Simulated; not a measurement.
[W(SMe)(CO)5]- (C6H3O5SW⁻), 16 atoms. Hardware: 4 threads of Arm Neoverse V2 on a shared host.

In the def2 sets W takes a core potential; there is no spin–orbit coupling. Correlated methods freeze 16 core orbitals; core or outer-core shells of W are correlated, in sets that lack core-valence functions.

(1) How many basis functions does each of these runs have, and roughly what does it cost? r2SCAN-D4/def2-SVP, charge -1 triplet, energy, from earlier orbitals; r2SCAN-D4/def2-SVP, charge -1 triplet, relaxation, 6 steps; PBE-D4/def2-SVP, charge 0 doublet at the geometry of the charge -1 singlet, energy, from earlier orbitals; MP2/def2-SVPD, charge -1 triplet, energy, from earlier orbitals; PBE-D4/def2-TZVPD, charge -1 singlet, energy, from earlier orbitals; RPA@PBE/def2-SVPD, charge -1 singlet, energy, from earlier orbitals; PBE-D4/def2-SVPD, charge -1 singlet, energy, from earlier orbitals; PBE0-D4/def2-SVPD, charge -1 singlet, energy, from earlier orbitals; r2SCAN-D4/def2-TZVPD, charge -1 singlet, energy and forces, from earlier orbitals; PBE-D4/def2-SVP, charge -1 triplet, energy, from earlier orbitals; PBE0-D4/def2-SVP, charge 0 doublet at the geometry of the charge -1 singlet, energy; PBE0-D4/def2-TZVPD, charge -1 singlet, energy, from earlier orbitals.

Results:

(1) Other jobs shared the machine, so times can vary by a factor of up to 3. A dash marks memory too small to be measured apart from the calling script's.

```
                                                                                                      run  functions  fitting or Cholesky vectors  wall time  peak host memory (GiB)
PBE-D4/def2-SVP, charge 0 doublet at the geometry of the charge -1 singlet, energy, from earlier orbitals        219                         2349        9 s                       –
                                       PBE-D4/def2-SVPD, charge -1 singlet, energy, from earlier orbitals        321                         2717       11 s                       –
                                        PBE-D4/def2-SVP, charge -1 triplet, energy, from earlier orbitals        219                         2349       11 s                       –
                      PBE0-D4/def2-SVP, charge 0 doublet at the geometry of the charge -1 singlet, energy        219                         2140       14 s                     1.2
                                      PBE0-D4/def2-SVPD, charge -1 singlet, energy, from earlier orbitals        321                         2762       18 s                       2
                                      PBE-D4/def2-TZVPD, charge -1 singlet, energy, from earlier orbitals        538                         2756       20 s                     1.8
                                     r2SCAN-D4/def2-SVP, charge -1 triplet, energy, from earlier orbitals        219                         2349       27 s                       –
                        r2SCAN-D4/def2-TZVPD, charge -1 singlet, energy and forces, from earlier orbitals        538                         2756       42 s                     1.9
                                      RPA@PBE/def2-SVPD, charge -1 singlet, energy, from earlier orbitals        321                         3129       43 s                     2.2
                                     PBE0-D4/def2-TZVPD, charge -1 singlet, energy, from earlier orbitals        538                         2848       43 s                     3.4
                                               r2SCAN-D4/def2-SVP, charge -1 triplet, relaxation, 6 steps        219                         2349       84 s                       –
                                          MP2/def2-SVPD, charge -1 triplet, energy, from earlier orbitals        321                         3129    2.2 min                       3
```
